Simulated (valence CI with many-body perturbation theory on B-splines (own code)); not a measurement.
Values are calculated unless marked as measured or tabulated.
# Og⁵³⁺: what the settings do

Method: valence CI with perturbative core correlation (CI+MBPT): five valence electrons over a frozen Dirac-Fock core [Kr] 4d10 4f14, a basis of 6 s, 6 p, 5 d, 3 f, 1 g functions for each j, with the one-electron correlation potential Σ1 (screened to all orders), the two-electron term Σ2, the three-electron term Σ3, Breit, model QED; selected single and double excitations, second order for the rest, scaled by the run's own slope (own B-spline code, finite nucleus).

The last digits are not significant, and no measured levels were compared; by estimate large intervals hold to a few tenths of a per cent, small ones and those within an open d or f shell to about a per cent. The list stops below the first excitations out of the core. The start configuration was taken from a lighter ion of the sequence.

The reference run has the lowest level (5s^2 5p1/2^2 5p3/2) J=3/2 and an ionisation energy of 2426.28 eV. Its largest variational space holds 10000 state functions.

Levels are named by their leading jj configuration (3d3/2^4 stands for four electrons in 3d with j = 3/2), which in mixed levels can hold well under half, so a name can repeat and another be missing.

Changed runs:
A. Breit term on → off
B. scale of Σ1 1 → 0.9
C. cutoff of virtual states (hartree) 27848 → 187000
D. box radius (bohr) 2.7653 → 0.41 (bad on purpose)

Excitation energies of the reference run in cm⁻¹, and shifts in cm⁻¹:

```csv
Level,Reference,A,B,C
(5s^2 5p1/2^2 5d3/2) J=3/2,1535080,+1178,-72,+5.1
(5s^2 5p1/2^2 5d5/2) J=5/2,2084460,+7531,-261,+5.6
(5s^2 5p1/2 5p3/2^2) J=3/2,3082860,+34020,-1145,+32
(5s^2 5p1/2 5p3/2^2) J=5/2,3118650,+34241,-1143,+32
(5s^2 5p1/2 5p3/2^2) J=1/2,3174030,+33816,-1146,+32
Ionisation energy (eV),2426.28,+2.21,-0.24,+0.00055
```

Run D: It gave no result. The program said: "need at least one array to concatenate".

Cost: 5 timed runs behind this (1 unconverged or failed) lasted 39 to 94 s of wall time each (median 71 s), on one thread of Arm Neoverse V1. The hosts were shared with other jobs, which can slow a run.
